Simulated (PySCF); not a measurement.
Cl₅Si₂, charge +1, singlet, at a GFN2-xTB geometry (a state made from the parent by changing its charge), with bond 3-2 at 1.6 times its length. Base run: DF-BLYP/def2-SVP run with PySCF.

The PySCF input:
```python
from pyscf import gto, scf, dft

mol = gto.Mole()
mol.atom = '''
    Cl    1.99990131   -2.07877416    0.11644719
    Si    1.31021101   -0.25064069    0.01438117
    Cl    3.40277016    2.07495021   -0.10253457
    Si   -1.06930606    0.20002748   -0.01221552
    Cl   -1.74160821   -0.31267524    1.79522072
    Cl   -1.25246850    2.15427589   -0.37567032
    Cl   -1.82227739   -0.92399863   -1.47908987
'''
mol.basis = 'def2-svp'
mol.charge = 1
mol.verbose = 4
mol.build()

mf = dft.RKS(mol)
mf.xc = 'blyp'
mf = mf.density_fit(auxbasis='def2-universal-jkfit')
mf.kernel()
mf.analyze()
```

Variants of this job, named by their change:

```csv
change,ΔE vs base (µEh),SCF cycles,outcome
base,0.0,18,converged
level_shift = 0.1 (with mf.max_cycle = 100),0.0,26,converged
solver = newton; init_guess = 1e,-,-,cut at the time limit
conv_tol_grad = 1e-7,0.0,23,converged
init_guess = huckel,0.0,21,converged
diis = off; damp = 0.3 (with mf.diis_start_cycle = 200; with mf.max_cycle = 150),-,-,cut at the time limit
diis = off; damp = 0.6 (with mf.diis_start_cycle = 200; with mf.max_cycle = 150),-,-,cut at the time limit
```
